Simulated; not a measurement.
A made-up structure of C$_{2}$H$_{3}$SSi (charge -1), closed shell:

C1  (-0.830, 1.288, -0.488)
Si2  (0.560, 0.045, 0.073)
C3  (0.536, -1.809, 0.587)
S4  (0.201, -3.507, 0.925)
H5  (-0.599, 2.406, -0.692)
H6  (-1.989, 0.947, -0.616)
H7  (2.120, 0.630, 0.210)
(Å)

It is relaxed with PBE-D4/def2-SVPD and then PBE0-D4/def2-TZVPD. Atoms count as bonded within 1.22 times the sum of their covalent radii (H–H: 0.88 Å). The end point is not checked to be a true minimum.

(1) Does its bonding change? (A judgement: the text doesn't fix the answer.)

Answers

(1) By the calculation: No: no bond forms or breaks.

Where it ends: The first stage lowers the energy by 1.64 eV in 8 steps. It ends as C₂H₃SSi ([CH2][SiH][C][S]), total charge -1:
C1  (-0.732, 1.134, -0.498)
Si2  (0.520, 0.009, -0.060)
C3  (0.446, -1.562, 0.733)
S4  (0.189, -3.141, 0.789)
H5  (-0.572, 2.204, -0.400)
H6  (-1.763, 0.822, -0.636)
H7  (1.912, 0.534, 0.073)
(Å)

Labels in which every atom is bracketed show which atoms are joined, not bond orders.

For scale, one of the runs: PBE0-D4/def2-TZVPD relaxation, 190 basis functions, launched by `dft run in.yaml --threads 2 --pin off --events-out ev --progress --plain --max-ram 4352MiB`. Hardware: 2 CPU threads of an Arm Neoverse V1, shared host. Wall time about 82 s.
